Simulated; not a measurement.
Results of a calculation; reference values are marked as such.
No74+, configuration [Ar] 3d10. Level of theory: Dirac Kohn-Sham, PBE, spin-unpolarised, spherical densities, finite nucleus; Fermi nuclear charge, rms radius 5.9 fm (estimated from 0.836 A^(1/3) + 0.57 fm) (a radial shooting solver on a logarithmic mesh with Libxc functionals).

Radial electron density D(r) = 4 pi r^2 rho(r):

```
   r/bohr * D(r) (the largest magnitude, 194, reaches the edge; | marks zero)
0.0004929 |    *
 0.000547 |     *
0.0006118 |     *
0.0006788 |      *
0.0007593 |       *
0.0008425 |        *
0.0009424 |          *
 0.001046 |           *
  0.00117 |             *
 0.001298 |              *
 0.001452 |                *
 0.001611 |                  *
 0.001802 |                     *
 0.001999 |                       *
 0.002236 |                          *
 0.002481 |                            *
 0.002775 |                               *
 0.003079 |                                 *
 0.003444 |                                    *
 0.003821 |                                      *
 0.004274 |                                         *
 0.004743 |                                           *
 0.005263 |                                            *
 0.005886 |                                              *
 0.006531 |                                              *
 0.007306 |                                              *
 0.008106 |                                              *
 0.009067 |                                             *
  0.01006 |                                            *
  0.01125 |                                          *
  0.01249 |                                         *
  0.01397 |                                        *
   0.0155 |                                       *
  0.01733 |                                       *
  0.01923 |                                         *
  0.02151 |                                           *
  0.02387 |                                              *
   0.0267 |                                                 *
  0.02963 |                                                    *
  0.03314 |                                                      *
  0.03677 |                                                      *
  0.04113 |                                                     *
  0.04563 |                                                  *
  0.05063 |                                               *
  0.05664 |                                           *
  0.06284 |                                         *
  0.07029 |                                         *
  0.07799 |                                          *
  0.08724 |                                            *
   0.0968 |                                              *
   0.1083 |                                               *
   0.1201 |                                            *
   0.1344 |                                      *
   0.1491 |                               *
   0.1668 |                      *
   0.1851 |              *
    0.207 |       *
   0.2297 |   *
   0.2569 | *
    0.285 |*
   0.3188 *
   0.3538 *
   0.3957 *
   0.4391 *
```

D(r) has 3 maxima, at r = 0.00708, 0.0362, 0.104 bohr, and minima at 0.0159, 0.0686 bohr, inside which lie 2.15, 11.05 electrons.

Time and hardware: the run behind this took 0.07 s on one thread (processor not recorded).
